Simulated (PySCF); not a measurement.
## Telling isomers of C$_{7}$H$_{10}$N$_{2}$ apart by NMR

- geometry from GFN2-xTB
- shieldings: GIAO PBE0/pcSseg-1
- program: PySCF 2.14
- one conformer, averaged over atoms made equivalent by symmetry, fast rotation or ring inversion, no solvent model, no relativistic terms

Chemical shifts δ = σref − σ; TMS for ¹H, ¹³C, all at this level. Where no couplings were computed, multiplicities follow the n + 1 count of equivalent neighbours, and m marks all less simple cases (inequivalent or close neighbours, rings, F or P nearby). Shifts are as computed. Against solution values, carbons near 30 ppm lie about +3 ppm off and those near 130 ppm about +5 ppm. Of 1211 compounds with measured shifts, 218 miss one by over three times the rms of a fit or turn the order of signals round; such compounds aren't used in these exercises.

(1) Tabulate the signals of `C=Cn1nccc1CC`, `C/N=C\C(C#N)=C(C)C`, `C=CCn1nccc1C` and their relative energies.

(2) What is the quickest way to tell C=Cn1nccc1CC from C/N=C\C(C#N)=C(C)C?

(3) What is the quickest way to tell C/N=C\C(C#N)=C(C)C from C=CCn1nccc1C?

(4) What is the quickest way to tell C=Cn1nccc1CC from C=CCn1nccc1C?

Results:

(1) 
```tsv
SMILES	carbon types	δC	δH	E rel. (kcal/mol)
C=Cn1nccc1CC	1×C 3×CH 2×CH2 1×CH3	148.5, 144.3, 133.6, 111.3, 107.3, 22.8, 18.8	7.59 (m, 1H), 7.07 (m, 1H), 6.54 (m, 1H), 6.14 (m, 1H), 5.13 (m, 1H), 2.77 (q, 2H), 1.18 (t, 3H)	0.0
C/N=C\C(C#N)=C(C)C	3×C 1×CH 3×CH3	173.6, 155.1, 121.9, 109.7, 45.1, 29.1, 22.0	7.91 (s, 1H), 4.00 (s, 3H), 2.42 (s, 3H), 2.12 (s, 3H)	14.7
C=CCn1nccc1C	1×C 3×CH 2×CH2 1×CH3	144.8, 142.0, 141.6, 123.8, 111.9, 58.0, 13.4	7.40 (m, 1H), 6.17 (m, 1H), 6.15 (m, 1H), 5.59 (m, 1H), 5.49 (m, 1H), 4.82 (d, 2H), 2.42 (s, 3H)	1.5
```

Energies are electronic energies at PBE0/pcSseg-1 on these geometries, without zero-point or thermal terms, each for the one conformer computed, which needn't be the lowest.

(2) Both give the same number of carbon signals, but DEPT or the intensities differ. The first has a terminal =CH2 carbon at 107.3 ppm, the second a fully substituted alkene carbon (C) at 109.7 ppm. Their most deshielded carbons lie at 148.5 and 173.6 ppm.

(3) Both give the same number of carbon signals, but DEPT or the intensities differ. The first has a fully substituted alkene carbon (C) at 109.7 ppm, the second a terminal =CH2 carbon at 123.8 ppm. Their most deshielded carbons lie at 173.6 and 144.8 ppm. In the proton spectra the most deshielded non-exchanging signals are 7.91 (s, 1H) and 7.40 (m, 1H).

(4) Both give the same number of carbon signals, with the same numbers of each carbon type, so the positions decide. The first has an sp3 CH2 on an aromatic ring at 22.8 ppm, the second an allylic sp3 CH2 bonded to N at 58.0 ppm. Their most deshielded carbons lie at 148.5 and 144.8 ppm.

Timing: 3 timed runs behind this (PBE0/pcSseg-1 NMR shielding; inputs of 19 atoms) took 34 to 94 s of wall time each, on one thread of Arm Neoverse V1 (where recorded). Some hosts were shared with other jobs, which can slow a run.
